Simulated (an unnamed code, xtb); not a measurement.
**ClGaH2OSi2: which of two structures lies lower**

Structure I: a singlet given by its coordinates. Structure II: a singlet given by its coordinates. Both are isolated molecules in the gas phase, relaxed with PBE0-D3(BJ)/def2-SVP.

I (Å):

```
atom    x (Å)   y (Å)    z (Å)
  Cl   0.8063  4.2528   1.0953
  Ga   2.4766  2.1713   2.3823
   O   1.3505  1.0204   1.4003
  Si  -0.5167  3.0294  -0.0523
  Si   0.1305  0.6615   0.3765
   H  -1.8881  3.4475   0.3893
   H  -0.3621  3.5300  -1.4581
```

Close contacts (Å): Cl1–Si4 2.14, Ga2–O3 1.89, O3–Si5 1.63, Si4–Si5 2.49, Si4–H6 1.50, Si4–H7 1.50.

II (Å):

| atom | x (Å) | y (Å) | z (Å) |
| --- | --- | --- | --- |
| Cl | -2.5298 | 1.7095 | -0.8809 |
| Ga | -1.2882 | 1.8025 | 0.8676 |
| O | 0.1933 | 0.6447 | 0.8251 |
| Si | -0.3606 | 2.7282 | 2.8672 |
| Si | 1.3463 | 1.1174 | 1.9089 |
| H | -0.4160 | 4.2088 | 3.0985 |
| H | -1.0899 | 2.0653 | 4.0047 |

Close contacts (Å): Cl1–Ga2 2.15, Ga2–O3 1.88, Ga2–Si4 2.39, Ga2–Si5 2.91, O3–Si5 1.65, Si4–Si5 2.53, Si4–H6 1.50, Si4–H7 1.51.

Estimate E(II) − E(I) at the level CCSD(T)/def2-SVP + ΔMP2/def2-TZVPP.

Calculated at CCSD(T)/def2-SVP + ΔMP2/def2-TZVPP: E(II) − E(I) = +0.145 eV, so structure I lies lower.

The same difference at several levels:

```json
{"level": "PBE0-D3(BJ)/def2-SVP", "geometry": "PBE0-D3(BJ)/def2-SVP", "E(II) − E(I) (eV)": "+0.153", "departure from the last row (eV)": "+0.009", "job, with rough time for the two": "optimisation, 76 s"}
{"level": "HF/def2-SVP", "geometry": "PBE0-D3(BJ)/def2-SVP", "E(II) − E(I) (eV)": "+0.402", "departure from the last row (eV)": "+0.258", "job, with rough time for the two": "part of the CCSD(T) run"}
{"level": "MP2/def2-SVP", "geometry": "PBE0-D3(BJ)/def2-SVP", "E(II) − E(I) (eV)": "−0.010", "departure from the last row (eV)": "−0.154", "job, with rough time for the two": "part of the CCSD(T) run"}
{"level": "CCSD(T)/def2-SVP", "geometry": "PBE0-D3(BJ)/def2-SVP", "E(II) − E(I) (eV)": "+0.108", "departure from the last row (eV)": "−0.037", "job, with rough time for the two": "single point"}
{"level": "CCSD(T)/def2-SVP + ΔMP2/def2-TZVPP", "geometry": "PBE0-D3(BJ)/def2-SVP", "E(II) − E(I) (eV)": "+0.145", "departure from the last row (eV)": "", "job, with rough time for the two": "single point, 29 s"}
```

MP2/def2-SVP finds them nearly level. The largest departure from CCSD(T)/def2-SVP + ΔMP2/def2-TZVPP is that of HF/def2-SVP, 0.258 eV. Levels run at GFN2-xTB geometries aren't shown. The last row adds to CCSD(T) the change of the MP2 difference between the two basis sets, here +0.037 eV.

With harmonic frequencies from PBE0-D3(BJ)/def2-SVP (ideal gas, rigid rotor, one conformer each, 298.15 K, 1 atm): on the last row, ΔE + ΔZPE = +0.134 eV. A mode under 50 cm⁻¹ makes harmonic enthalpies and free energies unreliable, so none is given.

The correlated steps freeze 25 core orbitals; the filled d shell of Ga is correlated, in a basis made for valence electrons. Programs: unnamed code; the last row on 2 threads of Intel(R) Xeon(R) 6975P-C (Granite Rapids) on a shared host.

Run times: 14 timed runs behind this (inputs of 7 atoms) took 0.31 to 72 s of wall time each (median 6.8 s), on 2 threads of Intel Xeon 6975P-C (Granite Rapids). The machines were shared with other jobs. The unnamed code was a development build.
